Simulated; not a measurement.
All-electron atom: Po59+ in [Ar] 3d7.

Method: Dirac Kohn-Sham, exchange-only PBE, spin-unpolarised, spherical densities, finite nucleus; open shells fill j = l - 1/2 first; Fermi nuclear charge, rms radius 5.5628 fm; computed with a radial shooting solver on a logarithmic mesh with Libxc functionals.

Energy parts (eV):
| part | energy |
|---|---|
| total | -518157.74 |
| kinetic | 620300.83 |
| electron-nucleus | -1206514.75 |
| Hartree | 75116.65 |
| exchange | -7060.47 |

Orbitals (lengths in bohr, moments of r in powers of bohr):
orbital  occ.  eigenvalue (eV)  <1/r>       <r^4>
1s1/2       2        -96934.79  105.1   3.136e-07
2s1/2       2        -20582.41  26.22  0.00004361
2p1/2       2        -19966.76  26.17  0.00002547
2p3/2       4        -17490.04  20.61  0.00004200
3s1/2       2        -7564.777  9.968    0.001372
3p1/2       2        -7303.239  9.880    0.001158
3p3/2       4        -6699.648  8.413    0.001622
3d3/2       4        -6300.000  8.287   0.0009943
3d5/2       3        -6168.126  7.966    0.001098

The highest occupied level is 3d5/2 at -6168.1 eV. The density falls to 0.001 e/bohr^3 at r = 0.55 bohr. Summed over all electrons, <r^2> = 0.4550 bohr^2, which gives a Langevin (diamagnetic) susceptibility term of -0.36 x 10^-6 cm^3/mol. For comparison, the ionisation energy in NIST's Atomic Spectra Database is 6248 eV (theoretical). In exact Kohn-Sham theory the highest level is minus the ionisation energy; the functional's error, spin-orbit coupling or QED terms that a run lacks, the filling of open shells and the uncertainty of a tabulated value can all part the two. The electron density at the nucleus is 3.194e+06 e/bohr^3.

Beside tabulated values, note that spin-unpolarised runs miss the spin-polarisation part of the exchange energy of open shells.

Cost: the calculation behind this needed 0.06 s of wall time on one thread (processor not recorded).
